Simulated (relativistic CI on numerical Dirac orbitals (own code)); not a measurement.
# Level scheme of Ra XLVII

Computed by Dirac-Coulomb-Breit CI, separate exchange-only KLI orbitals for each configuration, model QED (radiative potential, 1s self-energy scaled to tabulated hydrogen-like ionisation energies), unscaled Slater integrals (own radial code, finite nucleus).

Configurations in the expansion (outside the closed core [Ar] 3d10): 4s2.4p6.4d6, 4s2.4p6.4d5.4f, 4s2.4p5.4d7, 4s2.4p5.4d6.4f, 4s.4p6.4d7, 4s.4p6.4d6.4f, 4s2.4p6.4d5.5s, 4s2.4p6.4d4.4f.5s, 4s2.4p6.4d5.5d, 4s.4p6.4d6.5s, 4s2.4p6.4d5.6s, 4p6.4d8, 4p5.4d9, 4p5.4d8.4f, 4s2.4p6.4d4.5s2, 4s2.4p6.4d3.4f.5s2, 4s2.4p5.4d4.4f.5s2, 4s.4p6.4d4.4f.5s2. Double excitations out of closed p, d and f shells are left out; levels of such configurations are missing from the list, as are those of other unlisted configurations, and high levels can miss mixing partners.

The lowest level is 4s2.4p6.4d6 3F_4, with 41 % of that term; Hund's rules for 4s2.4p6.4d6 give 5D with J = 4, of which the calculation keeps J, while another term leads.

| No. | Configuration | Term | J | E (cm⁻¹) | % | Next component (%) | Landé g |
| --- | --- | --- | --- | --- | --- | --- | --- |
| 1 | 4s2.4p6.4d6 | 3F | 4 | 0 | 41 | 28 5D | 1.234 |
| 2 | 4s2.4p6.4d6 | 3P | 2 | 33744 | 38 | 22 3D | 1.254 |
| 3 | 4s2.4p6.4d6 | 3P | 0 | 119595 | 56 | 30 1S |  |
| 4 | 4s2.4p6.4d6 | 5D | 3 | 326576 | 59 | 26 3F | 1.336 |
| 5 | 4s2.4p6.4d6 | 5D | 4 | 331320 | 45 | 23 3H | 1.183 |
| 6 | 4s2.4p6.4d6 | 5D | 1 | 349254 | 45 | 31 3P | 1.252 |
| 7 | 4s2.4p6.4d6 | 3G | 5 | 366164 | 61 | 38 3H | 1.129 |
| 8 | 4s2.4p6.4d6 | 3H | 6 | 366522 | 64 | 35 1I | 1.102 |
| 9 | 4s2.4p6.4d6 | 3F | 2 | 397285 | 47 | 23 3P | 0.989 |
| 10 | 4s2.4p6.4d6 | 3D | 3 | 404399 | 32 | 26 3G | 1.062 |
| 11 | 4s2.4p6.4d6 | 3P | 0 | 441052 | 62 | 31 1S |  |
| 12 | 4s2.4p6.4d6 | 3P | 1 | 464155 | 68 | 25 3D | 1.244 |
| 13 | 4s2.4p6.4d6 | 1G | 4 | 465454 | 45 | 24 3G | 1.050 |
| 14 | 4s2.4p6.4d6 | 3D | 2 | 469216 | 30 | 23 3P | 1.125 |
| 15 | 4s2.4p6.4d6 | 3F | 3 | 472891 | 57 | 36 1F | 1.062 |
| 16 | 4s2.4p6.4d6 | 5D | 2 | 680248 | 64 | 24 3P | 1.433 |
| 17 | 4s2.4p6.4d6 | 5D | 0 | 694914 | 64 | 34 1S |  |
| 18 | 4s2.4p6.4d6 | 3H | 4 | 706589 | 41 | 35 3F | 1.103 |
| 19 | 4s2.4p6.4d6 | 5D | 3 | 718658 | 32 | 21 3D | 1.203 |
| 20 | 4s2.4p6.4d6 | 3H | 5 | 724645 | 61 | 38 3G | 1.091 |
| 21 | 4s2.4p6.4d6 | 1I | 6 | 739672 | 64 | 35 3H | 1.052 |
| 22 | 4s2.4p6.4d6 | 3F | 3 | 754002 | 43 | 37 3G | 0.982 |
| 23 | 4s2.4p6.4d6 | 3D | 1 | 761685 | 50 | 40 3P | 0.985 |
| 24 | 4s2.4p6.4d6 | 1G | 4 | 773257 | 50 | 34 3G | 1.042 |
| 25 | 4s2.4p6.4d6 | 3F | 2 | 778625 | 35 | 30 3P | 1.047 |
| 26 | 4s2.4p6.4d6 | 3F | 2 | 832692 | 65 | 21 3P | 0.899 |
| 27 | 4s2.4p6.4d6 | 3F | 4 | 848910 | 62 | 32 1G | 1.159 |
| 28 | 4s2.4p6.4d6 | 1D | 2 | 924086 | 76 | 10 3P | 1.024 |
| 29 | 4s2.4p6.4d6 | 1S | 0 | 1003977 | 79 | 19 3P |  |
| 30 | 4s2.4p6.4d6 | 3P | 1 | 1066926 | 60 | 40 5D | 1.495 |
| 31 | 4s2.4p6.4d6 | 1G | 4 | 1120599 | 36 | 23 3F | 1.033 |
| 32 | 4s2.4p6.4d6 | 3P | 2 | 1145003 | 30 | 26 1D | 1.178 |
| 33 | 4s2.4p6.4d6 | 3F | 3 | 1152966 | 37 | 24 1F | 1.066 |
| 34 | 4s2.4p6.4d6 | 3P | 0 | 1483933 | 61 | 25 1S |  |
| 35 | 4d5(2F).4f | 3H° | 4 | 2082356 | 18 | 17 3G° | 1.065 |
| 36 | 4d5(2D).4f | 3F° | 3 | 2093239 | 17 | 16 3G° | 1.087 |
| 37 | 4p5.4d7(4F) | 5G° | 6 | 2101076 | 61 | 31 3H° | 1.258 |
| 38 | 4d5(2F).4f | 3F° | 2 | 2114486 | 22 | 16 3D° | 1.057 |
| 39 | 4p5.4d7(2G) | 3G° | 5 | 2122149 | 36 | 29 5F° | 1.229 |
| 40 | 4d5(4P).4f | 5D° | 1 | 2131078 | 23 | 20 3D° | 1.142 |
| 41 | 4p5.4d7(2P) | 3D° | 3 | 2136253 | 45 | 14 3F° | 1.245 |
| 42 | 4d5(2D).4f | 3H° | 5 | 2137686 | 16 | 16 3G° | 1.093 |
| 43 | 4p5.4d7(2D) | 3P° | 0 | 2141657 | 52 | 31 1S° |  |
| 44 | 4d5(4P).4f | 5D° | 0 | 2155209 | 37 | 35 3P° |  |
| 45 | 4p5.4d7(2P) | 3P° | 2 | 2157799 | 23 | 17 3D° | 1.217 |
| 46 | 4p5.4d7(2D) | 3F° | 4 | 2174994 | 23 | 14 5D° | 1.204 |
| 47 | 4p5.4d7(2D) | 3P° | 2 | 2228205 | 33 | 28 1D° | 1.240 |
| 48 | 4p5.4d7(2D) | 3F° | 4 | 2230074 | 43 | 20 5D° | 1.235 |
| 49 | 4d5(4P).4f | 5G° | 6 | 2238685 | 29 | 26 3H° | 1.213 |
| 50 | 4p5.4d7(2P) | 3D° | 3 | 2264534 | 25 | 15 5P° | 1.300 |
| 51 | 4s2.4p6.4d5.4f | 3F° | 4 | 2269623 | 14 | 13 4s2.4p5.4d7 3F° | 1.216 |
| 52 | 4p5.4d7(2D) | 3D° | 3 | 2280058 | 40 | 11 3F° | 1.230 |
| 53 | 4p5.4d7(2D) | 3P° | 1 | 2294856 | 19 | 15 4s2.4p6.4d5.4f 5D° | 1.342 |
| 54 | 4d5(2D).4f | 3G° | 5 | 2299858 | 17 | 15 3H° | 1.112 |
| 55 | 4d5(2F).4f | 3D° | 2 | 2311927 | 16 | 15 5D° | 1.203 |
| 56 | 4d5(2F).4f | 3G° | 3 | 2312357 | 18 | 13 3F° | 1.102 |
| 57 | 4p5.4d7(2D) | 3D° | 1 | 2315938 | 20 | 20 1P° | 1.124 |
| 58 | 4d5(4P).4f | 3D° | 1 | 2390140 | 26 | 23 5F° | 0.801 |
| 59 | 4d5(4G).4f | 5I° | 4 | 2398085 | 19 | 19 5F° | 1.066 |
| 60 | 4d5(6S).4f | 7F° | 3 | 2402451 | 19 | 18 3G° | 1.099 |
| 61 | 4d5(6S).4f | 7F° | 2 | 2413078 | 20 | 17 3F° | 1.087 |
| 62 | 4d5(4G).4f | 3P° | 0 | 2415665 | 31 | 26 7F° |  |
| 63 | 4d5(4G).4f | 5I° | 5 | 2426332 | 27 | 20 3H° | 1.027 |
| 64 | 4d5(2F).4f | 3D° | 1 | 2426445 | 28 | 24 7F° | 0.933 |
| 65 | 4d5(2G).4f | 3K° | 6 | 2429664 | 27 | 26 3I° | 1.005 |
| 66 | 4d5(2F).4f | 3I° | 5 | 2435105 | 19 | 17 3G° | 1.095 |
| 67 | 4d5(4D).4f | 5G° | 3 | 2439566 | 22 | 19 5H° | 0.949 |
| 68 | 4d5(4G).4f | 3G° | 4 | 2443071 | 18 | 18 5H° | 1.097 |
| 69 | 4d5(4D).4f | 5G° | 2 | 2444068 | 46 | 16 3F° | 0.738 |
| 70 | 4p5.4d7(4F) | 5G° | 5 | 2451862 | 56 | 14 5F° | 1.238 |

Energies count from the lowest computed level; ° marks odd parity. Percentages are summed over parent terms; the parents shown are those of the largest component, closed shells are left out there.

The mean weight of the leading LS term, summed over parents, in these 70 levels is 40 %, and that of the leading jj configuration (from the same eigenvectors) 87 %, so jj coupling describes them better and the LS labels are nominal.

At this charge energies of transitions that change n are usually good to better than 1 %, and those within a shell (Δn = 0) to a few per cent.

LS names give the leading component of a level, which can be under half, so a name can repeat, a term be missing and a line seem to break the LS rules.

The calculation behind this took 9.8 s of wall time on one thread of Arm Neoverse V2. The host was shared, so the time is rough.
